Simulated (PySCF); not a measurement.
# AtO at ROHF

Level: ROHF. basis At cc-pVDZ-PP with ECP60, O cc-pVDZ; scalar-relativistic core potentials; PySCF 2.14.

```json
{
  "state": "²Π (doublet), unpaired electrons π ↑",
  "bond length": "2.080 Å",
  "harmonic wavenumber": "604 cm⁻¹",
  "force constant": "3.20 mdyn/Å",
  "rotational constant Be": "0.2622 cm⁻¹",
  "anharmonicity ωexe": "2.09 cm⁻¹",
  "vibration–rotation constant αe": "0.00133 cm⁻¹",
  "well depth De to At + O": "-0.52 eV",
  "dissociation energy D0": "-0.56 eV",
  "bond order (Mayer)": "0.92",
  "dipole moment (positive dipole means At(−)O(+))": "-2.58 D"
}
```

Spin–orbit coupling is left out, which matters for elements this heavy, above all for dissociation energies. Hartree–Fock leaves out correlation, which carries a large part of most bond energies and some tenths to 1 eV of ionisation energies. A negative De means that the minimum lies above the separated atoms at that level. The state was picked by a PBE0 search and need not be the measured ground state.
